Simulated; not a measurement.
All-electron atom: Ag+ in [Ar] 3d10 4s1.75 4p6 4d10 5s0.25 (fractional occupations, a model configuration). All-electron calculation, scalar-relativistic Kohn-Sham, BLYP, spin-polarised, spherical densities, finite nucleus; open shells are filled with parallel spins first (spin-orbit coupling, left out, can overturn this in heavy ions); Fermi nuclear charge, rms radius 4.5454 fm. Program: a radial shooting solver on a logarithmic mesh with Libxc functionals.

Local quantities along the radius. ELF = 1/(1 + alpha^2) is the electron localisation function; alpha = (tau - tau_W)/tau_unif compares the Pauli kinetic energy density with that of the uniform gas (summed over spins); -r V(r) is the screened charge that the Kohn-Sham potential of spin up presents (atomic units); 4 pi r^2 rho is in e/bohr; s = |grad rho|/(2 (3 pi^2)^(1/3) rho^(4/3)) is the reduced gradient. tau is taken from the large components.

r (bohr),ELF,alpha,-r V(r),4 pi r^2 rho,s
0.001432,0.999,0.02259,46.72,2.349,0.6426
0.001925,0.999,0.02313,46.60,3.910,0.5807
0.002589,0.999,0.02449,46.45,6.405,0.5385
0.003481,0.999,0.02700,46.24,10.27,0.5126
0.004679,0.999,0.03129,45.96,15.99,0.5010
0.006291,0.999,0.03859,45.59,23.97,0.5030
0.008459,0.997,0.05154,45.09,34.11,0.5191
0.01137,0.994,0.07621,44.44,45.33,0.5514
0.01529,0.984,0.1281,43.60,55.12,0.6025
0.02056,0.941,0.2498,42.53,60.03,0.6708
0.02786,0.758,0.5654,41.14,58.02,0.7309
0.03746,0.420,1.175,39.46,52.72,0.6770
0.05036,0.322,1.452,37.41,53.23,0.4346
0.06771,0.544,0.9164,35.00,64.58,0.2849
0.09103,0.750,0.5776,32.17,75.71,0.3584
0.1224,0.676,0.6926,28.93,69.34,0.5081
0.1645,0.346,1.376,25.34,53.37,0.4870
0.2212,0.424,1.165,21.56,53.98,0.2269
0.2974,0.737,0.5967,17.77,60.90,0.3099
0.3999,0.708,0.6429,14.15,43.75,0.5934
0.5376,0.230,1.831,10.88,20.52,0.7168
0.7228,0.410,1.200,8.031,17.30,0.2239
0.9718,0.751,0.5764,5.557,18.15,0.3837
1.307,0.642,0.7468,3.642,11.44,0.6657
1.757,0.362,1.326,2.498,4.793,0.9994
2.362,0.152,2.365,1.909,1.567,1.494
3.175,0.054,4.178,1.613,0.3973,2.505
4.269,0.015,8.006,1.430,0.06767,5.047
5.74,0.003,17.92,1.250,0.006304,12.80
7.717,0.000,53.73,1.161,0.0002560,43.66

On this mesh the ELF has minima near r = 0.050, 0.19, 0.63 bohr, which separate the shells, and maxima near 0.11 (0.75), 0.34 (0.77), 0.97 (0.75).

Cost: the calculation behind this took 0.33 s of wall time on one thread of Arm Neoverse N1. The host was shared, so the time is rough.
